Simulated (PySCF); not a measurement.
H, charge -1, singlet (a state made from the parent by changing its charge) (in this run its highest filled SCF level lies above zero, so its values depend strongly on the basis, on diffuse functions most of all); R2SCAN/6-31G** in PySCF.

PySCF was given this input:
```python
from pyscf import gto, scf, dft

mol = gto.M(
    atom='''
H     0.00000000    0.00000000    0.00000000
''',
    basis='6-31g**',
    charge=-1,
    verbose=4,
)

mf = dft.RKS(mol)
mf.xc = 'r2scan'
mf.kernel()
mf.analyze()
```

What the program printed (banner, timings and long lists left out):

```
PySCF version 2.14.0

[INPUT] verbose = 4
[INPUT] num. atoms = 1
[INPUT] num. electrons = 2
[INPUT] charge = -1
[INPUT] spin (= nelec alpha-beta = 2S) = 0
[INPUT] symmetry False subgroup None
[INPUT] Mole.unit = angstrom
[INPUT] Symbol           X                Y                Z      unit          X                Y                Z       unit  Magmom
[INPUT]  1 H      0.000000000000   0.000000000000   0.000000000000 AA    0.000000000000   0.000000000000   0.000000000000 Bohr   0.0

nuclear repulsion = 0
number of shells = 3
number of NR pGTOs = 7
number of NR cGTOs = 5
basis = 6-31g**
ecp = {}

******** <class 'pyscf.dft.rks.RKS'> ********
method = RKS
initial guess = minao
damping factor = 0
level_shift factor = 0
DIIS = <class 'pyscf.scf.diis.CDIIS'>
diis_start_cycle = 1
diis_space = 8
diis_damp = 0
SCF conv_tol = 1e-09
SCF conv_tol_grad = None
SCF max_cycles = 50
direct_scf = True
direct_scf_tol = 1e-13
XC library pyscf.dft.libxc version 7.1.2
    S. Lehtola, C. Steigemann, M. J. T. Oliveira, and M. A. L. Marques,  SoftwareX 7, 1–5 (2018)
XC functionals = r2scan
    J. W. Furness, A. D. Kaplan, J. Ning, J. P. Perdew, and J. Sun,  J. Phys. Chem. Lett. 11, 8208–8215 (2020)
    J. W. Furness, A. D. Kaplan, J. Ning, J. P. Perdew, and J. Sun,  J. Phys. Chem. Lett. 11, 9248–9248 (2020)
    J. W. Furness, A. D. Kaplan, J. Ning, J. P. Perdew, and J. Sun,  J. Phys. Chem. Lett. 11, 8208–8215 (2020)
    J. W. Furness, A. D. Kaplan, J. Ning, J. P. Perdew, and J. Sun,  J. Phys. Chem. Lett. 11, 9248–9248 (2020)
radial grids:
    Treutler-Ahlrichs [JCP 102, 346 (1995); DOI:10.1063/1.469408] (M4) radial grids

becke partition: Becke, JCP 88, 2547 (1988); DOI:10.1063/1.454033
pruning grids: <function nwchem_prune>
grids dens level: 3
symmetrized grids: False
atomic radii adjust function: <function treutler_atomic_radii_adjust>
small_rho_cutoff = 0
Set gradient conv threshold to 3.16228e-05
Initial guess from minao.
tot grids = 9808
init E= -0.43718226709366
  HOMO = -0.202763957628923  LUMO = 0.795451265771286  gap/eV = 27.16282
cycle= 1 E= -0.427093806865686  delta_E= 0.0101  |g|= 0.266  |ddm|= 0.75
  HOMO = 0.266093424932398  LUMO = 1.29144285543522  gap/eV = 27.90118
cycle= 2 E= -0.45353841510644  delta_E= -0.0264  |g|= 0.0619  |ddm|= 0.548
  HOMO = 0.215056150951176  LUMO = 1.22524494654904  gap/eV = 27.48864
cycle= 3 E= -0.455123744322448  delta_E= -0.00159  |g|= 0.00159  |ddm|= 0.109
  HOMO = 0.21488149296089  LUMO = 1.22459837138867  gap/eV = 27.47580
cycle= 4 E= -0.455124405610981  delta_E= -6.61e-07  |g|= 0.000949  |ddm|= 0.00113
  HOMO = 0.214807635434818  LUMO = 1.22432529729152  gap/eV = 27.47037
cycle= 5 E= -0.455124585022754  delta_E= -1.79e-07  |g|= 0.00068  |ddm|= 0.000478
  HOMO = 0.214766705368044  LUMO = 1.22417406420113  gap/eV = 27.46737
cycle= 6 E= -0.455124658828144  delta_E= -7.38e-08  |g|= 0.00053  |ddm|= 0.000265
  HOMO = 0.214740650124478  LUMO = 1.22407783250771  gap/eV = 27.46546
cycle= 7 E= -0.455124696301635  delta_E= -3.75e-08  |g|= 0.000435  |ddm|= 0.000168
  HOMO = 0.214722588510924  LUMO = 1.22401114432917  gap/eV = 27.46414
cycle= 8 E= -0.455124717939534  delta_E= -2.16e-08  |g|= 0.000369  |ddm|= 0.000117
  HOMO = 0.214709321637186  LUMO = 1.2239621709361  gap/eV = 27.46317
cycle= 9 E= -0.455124731571188  delta_E= -1.36e-08  |g|= 0.000321  |ddm|= 8.57e-05
  HOMO = 0.214620151453361  LUMO = 1.22363283168733  gap/eV = 27.45663
cycle= 10 E= -0.455124773553889  delta_E= -4.2e-08  |g|= 5.05e-06  |ddm|= 0.000577
  HOMO = 0.214621285012125  LUMO = 1.22363757368787  gap/eV = 27.45673
cycle= 11 E= -0.455124773564303  delta_E= -1.04e-11  |g|= 4.79e-08  |ddm|= 8.86e-06
  HOMO = 0.214621305319408  LUMO = 1.2236376304016  gap/eV = 27.45673
Extra cycle  E= -0.455124773564303  delta_E= -4.44e-16  |g|= 1.03e-08  |ddm|= 1.03e-07
converged SCF energy = -0.455124773564303
**** SCF Summaries ****
Total Energy =                          -0.455124773564303
Nuclear Repulsion Energy =               0.000000000000000
One-electron Energy =                   -0.956964431160821
Two-electron Energy =                    0.501839657596517
Two-electron Coulomb Energy =            1.069090233804310
DFT Exchange-Correlation Energy =       -0.567250576207793
HOMO-LUMO gap [eV] =                    27.456732722293442
**** MO energy ****
MO #1   energy= 0.214621305319408  occ= 2
MO #2   energy= 1.2236376304016    occ= 0
MO #3   energy= 2.53758854096742   occ= 0
MO #4   energy= 2.53758854096742   occ= 0
MO #5   energy= 2.53758854096742   occ= 0
 ** Mulliken pop on meta-lowdin orthogonal AOs  **
 ** Mulliken pop  **
pop of  0 H 1s            1.90683
pop of  0 H 2s            0.09317
pop of  0 H 2px           0.00000
pop of  0 H 2py           0.00000
pop of  0 H 2pz           0.00000
 ** Mulliken atomic charges  **
charge of    0H =     -1.00000

WARN: System has nonzero charge -1; the dipole moment is origin-dependent.
Location of origin: [0. 0. 0.]

Dipole moment(X, Y, Z, Debye):  0.00000,  0.00000,  0.00000
```
